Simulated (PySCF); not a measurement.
**Telling isomers of C5H10O4Si apart by NMR**

[PySCF: geometry from GFN2-xTB; GIAO PBE0/pcSseg-1 shieldings; non-relativistic; rapidly exchanging positions averaged; single conformer; isolated molecule]

Shifts are taken against calculated references (same method and geometry level): TMS for ¹H, ¹³C. Where no couplings were computed, multiplicities follow the n + 1 count of equivalent neighbours, and m marks all less simple cases (inequivalent or close neighbours, rings, F or P nearby). Shifts are as computed. Against solution values, carbons near 30 ppm lie about +3 ppm off and those near 130 ppm about +5 ppm. Of 1211 compounds with measured shifts, 218 miss one by over three times the rms of a fit or turn the order of signals round; such compounds aren't used in these exercises.

(1) Tabulate the signals of `CC(C)OC(=O)C(=O)O[SiH3]`, `CC(=O)O[SiH]1OCCCO1`, `CCCOC(=O)C(=O)O[SiH3]` and their relative energies.

(2) What is the quickest way to tell CC(C)OC(=O)C(=O)O[SiH3] from CC(=O)O[SiH]1OCCCO1?

(3) What is the quickest way to tell CC(=O)O[SiH]1OCCCO1 from CCCOC(=O)C(=O)O[SiH3]?

(4) What is the quickest way to tell CC(C)OC(=O)C(=O)O[SiH3] from CCCOC(=O)C(=O)O[SiH3]?

## Answers

(1) 
```json
{"SMILES": "CC(C)OC(=O)C(=O)O[SiH3]", "carbon types": "2×C 1×CH 2×CH3", "δC": "163.2, 163.1, 72.7, 23.2", "δH": "5.17 (sept, 1H), 4.95 (s, 3H), 1.39 (d, 6H)", "E rel. (kcal/mol)": "52.0"}
{"SMILES": "CC(=O)O[SiH]1OCCCO1", "carbon types": "1×C 3×CH2 1×CH3", "δC": "174.9, 67.1, 35.7, 24.6", "δH": "5.14 (s, 1H), 4.40 (m, 2H), 4.25 (m, 2H), 2.28 (m, 1H), 2.05 (s, 3H), 1.27 (m, 1H)", "E rel. (kcal/mol)": "0.0"}
{"SMILES": "CCCOC(=O)C(=O)O[SiH3]", "carbon types": "2×C 2×CH2 1×CH3", "δC": "166.1, 165.2, 70.5, 25.7, 11.1", "δH": "4.93 (s, 3H), 4.39 (t, 2H), 1.76 (m, 2H), 0.99 (t, 3H)", "E rel. (kcal/mol)": "55.6"}
```

Energies are electronic energies at PBE0/pcSseg-1 on these geometries, without zero-point or thermal terms, each for the one conformer computed, which needn't be the lowest.

(2) Both give the same number of carbon signals, but DEPT or the intensities differ. The first has an sp3 CH bonded to O at 72.7 ppm, the second an sp3 CH2 bonded to O at 67.1 ppm. Their most deshielded carbons lie at 163.2 and 174.9 ppm.

(3) Count the carbon signals: 4 against 5. The first has a methyl carbon α to a carbonyl (CH3) at 24.6 ppm, the second a methyl carbon (CH3) at 11.1 ppm. Their most deshielded carbons lie at 174.9 and 166.1 ppm.

(4) Count the carbon signals: 4 against 5. The first has an sp3 CH bonded to O at 72.7 ppm, the second an sp3 CH2 bonded to O at 70.5 ppm. Their most deshielded carbons lie at 163.2 and 166.1 ppm.

Timing: 3 timed runs behind this (PBE0/pcSseg-1 NMR shielding; inputs of 20 atoms) needed 38 to 90 s of wall time each, on one thread of Arm Neoverse V2 (where recorded). Some hosts were shared, so the times are rough.
